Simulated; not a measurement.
Correlation energies from several functionals, in hartree. Species: No [Rn] 5f14 7s2; Li [He] 2s1. All-electron calculation, non-relativistic Kohn-Sham, LDA (Slater exchange, Perdew-Wang correlation), spin-polarised, spherical densities, point nucleus. Program: a radial shooting solver on a logarithmic mesh with Libxc functionals. Every spin shell is full or empty, so the densities are truly spherical. Functionals are evaluated on that one density, not self-consistently.

| functional | No | Li |
|---|---|---|
| PW92 | -10.973 | -0.15016 |
| VWN5 | -11.016 | -0.15083 |
| PZ | -10.987 | -0.14953 |
| Wigner | -5.5280 | -0.10415 |
| Chachiyo | -10.863 | -0.14699 |
| PBEsol | -7.3617 | -0.064210 |
| LYP | -5.6516 | -0.053743 |
| P86 | -7.4041 | -0.052176 |
| OP (B88) | -5.5659 | -0.061758 |
| TPSS | -6.6107 | -0.048941 |
| SCAN | -6.6909 | -0.045990 |
| r2SCAN | -6.6972 | -0.046033 |
| B95 | -8.2708 | -0.053623 |
| Tao-Mo | -6.4948 | -0.034351 |

Run times: of two timed runs behind this, the shorter needed 0.05 s of wall time and the longer 0.25 s, on one thread (processor not recorded).
